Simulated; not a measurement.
Values are calculated unless marked as measured or tabulated.
Po II, configuration [Hg] 6p3 (the NIST ground configuration).

Level of theory: Dirac Kohn-Sham, Slater X-alpha with alpha = 0.556, spin-unpolarised, spherical densities, finite nucleus; open shells are shared between the two j in proportion to 2j + 1; Fermi nuclear charge, rms radius 5.5628 fm (a radial shooting solver on a logarithmic mesh with Libxc functionals).

Energy parts (hartree):
part                   energy
total             -22155.4848
kinetic            25996.1621
electron-nucleus  -56290.7701
Hartree             8460.0958
exchange            -320.9726

Orbitals (lengths in bohr, moments of r in powers of bohr; <r^-3> diverges for s and p1/2):
orbital  occ.  eigenvalue (hartree)       <r^4>  <r^-3>      <r>
1s1/2       2             -3410.917   3.154e-07       -  0.01556
2s1/2       2             -614.4759  0.00004478       -  0.06479
2p1/2       2             -590.8890  0.00002623       -  0.05300
2p3/2       4             -501.0667  0.00004350   25380  0.06217
3s1/2       2             -148.9871    0.001614       -   0.1685
3p1/2       2             -138.2620    0.001392       -   0.1591
3p3/2       4             -118.1148    0.002017    6040   0.1758
3d3/2       4             -100.4502    0.001314    1063   0.1525
3d5/2       6             -96.19869    0.001466   858.5   0.1575
4s1/2       2             -34.63043     0.03494       -   0.3711
4p1/2       2             -29.95077     0.03656       -   0.3715
4p3/2       4             -24.95129     0.05212    1505   0.4068
4d3/2       4             -17.32112     0.05903   242.0   0.4097
4d5/2       6             -16.39096     0.06549   190.6   0.4209
4f5/2       6              -6.47252     0.09225   42.92   0.4291
5s1/2       2              -6.41141      0.7853       -   0.8130
4f7/2       8              -6.25648     0.09752   40.57   0.4352
5p1/2       2              -4.76287       1.036       -   0.8630
5p3/2       4              -3.76901       1.548   295.2   0.9527
5d3/2       4              -1.45521       4.080   33.07    1.167
5d5/2       6              -1.33133       4.738   25.36    1.208
6s1/2       2              -0.82413       34.13       -    2.052
6p1/2       1              -0.47491       79.00       -    2.481
6p3/2       2              -0.37867       133.5   27.23    2.825

The highest occupied level is 6p3/2 at -10.304 eV. For comparison, the ionisation energy in NIST's Atomic Spectra Database is 19 eV (semi-empirical). In exact Kohn-Sham theory the highest level is minus the ionisation energy, but local and semilocal functionals leave it too shallow, through self-interaction and a potential that decays too fast; potentials with the right tail come closer. Summed over all electrons, <r^2> = 65.47 bohr^2, which gives a Langevin (diamagnetic) susceptibility term of -51.9 x 10^-6 cm^3/mol. The density falls to 0.001 e/bohr^3 at r = 4.47 bohr.

Beside tabulated values, note that spin-unpolarised runs miss the spin-polarisation part of the exchange energy of open shells.

The run behind this took 0.24 s on one thread (processor not recorded).
